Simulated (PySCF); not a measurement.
Si(GeH3)(OMe)3, SMILES CO[Si]([GeH3])(OC)OC (C₃H₁₂GeO₃Si) (GFN2-xTB optimised geometry):

```
20

C      0.893    -2.133     0.669
O     -0.070    -1.253     1.171
Si     0.211     0.258     1.671
Ge     1.232     1.525     0.000
O     -1.206     0.902     2.111
C     -2.271     1.181     1.249
O      1.141     0.172     2.992
C      1.641     1.267     3.704
H      1.560    -2.463     1.468
H      1.490    -1.650    -0.113
H      0.373    -2.993     0.246
H      0.913     1.129    -1.414
H      0.913     2.993     0.000
H      2.735     1.525     0.000
H     -3.000     1.775     1.800
H     -2.735     0.255     0.906
H     -1.925     1.748     0.378
H      0.835     1.773     4.237
H      2.376     0.894     4.418
H      2.122     1.982     3.028
```

Calculation: CAM-B3LYP/def2-SVP run with PySCF.

### Question
What are the frontier orbital energies and the dipole moment?

### Answer
HOMO-2 -9.78 eV, HOMO-1 -9.78 eV, HOMO -8.96 eV, LUMO 1.64 eV, LUMO+1 1.64 eV; dipole moment 0.47 D.

On the same geometry PySCF 2.14.0 with PBE/def2-SVP gives HOMO-2 -6.70 eV, HOMO-1 -6.70 eV, HOMO -6.28 eV, LUMO -0.24 eV, LUMO+1 -0.24 eV; dipole moment 0.26 D.

Meta-Löwdin charges at CAM-B3LYP/def2-SVP: C1 -0.06, O2 -0.61, Si3 1.28, Ge4 0.01, O5 -0.61, C6 -0.06, O7 -0.61, C8 -0.06, H9 0.10, H10 0.08, H11 0.11, H12 -0.05, H13 -0.05, H14 -0.05, H15 0.11, H16 0.10, H17 0.08, H18 0.10, H19 0.11, H20 0.08.
